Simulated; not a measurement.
Results of a calculation; reference values are marked as such.
Pm, configuration [Xe] 4f5 6s2. Level of theory: Dirac Kohn-Sham, BLYP, spin-unpolarised, spherical densities, finite nucleus; open shells are shared between the two j in proportion to 2j + 1; Fermi nuclear charge, rms radius 4.962 fm (a radial shooting solver on a logarithmic mesh with Libxc functionals).

Unscreened Slater integrals over Kohn-Sham orbitals (cm^-1). Large and small components are both included.

F0(4f7/2,4f7/2): 195340
F2(4f7/2,4f7/2): 88434
F4(4f7/2,4f7/2): 54701
F6(4f7/2,4f7/2): 39141
F0(4f7/2,4f5/2): 197120
F2(4f7/2,4f5/2): 89378
F4(4f7/2,4f5/2): 55308
G2(4f7/2,4f5/2): 89227
G4(4f7/2,4f5/2): 55219
G6(4f7/2,4f5/2): 39520
F0(4f7/2,6s1/2): 59131
G3(4f7/2,6s1/2): 2611.2
F0(4f7/2,5p3/2): 133600
F2(4f7/2,5p3/2): 48449
G2(4f7/2,5p3/2): 28837
G4(4f7/2,5p3/2): 21400
F0(4f5/2,4f5/2): 198920
F2(4f5/2,4f5/2): 90349
F4(4f5/2,4f5/2): 55934
F0(4f5/2,6s1/2): 59217
G3(4f5/2,6s1/2): 2494.5
F0(4f5/2,5p3/2): 134260
F2(4f5/2,5p3/2): 48283
G2(4f5/2,5p3/2): 28357
G4(4f5/2,5p3/2): 21114
F0(6s1/2,6s1/2): 45467
F0(6s1/2,5p3/2): 57138
G1(6s1/2,5p3/2): 4280.2
F0(5p3/2,5p3/2): 114510
F2(5p3/2,5p3/2): 61336

Time and hardware: the run behind this needed 0.21 s of wall time on one thread (processor not recorded).
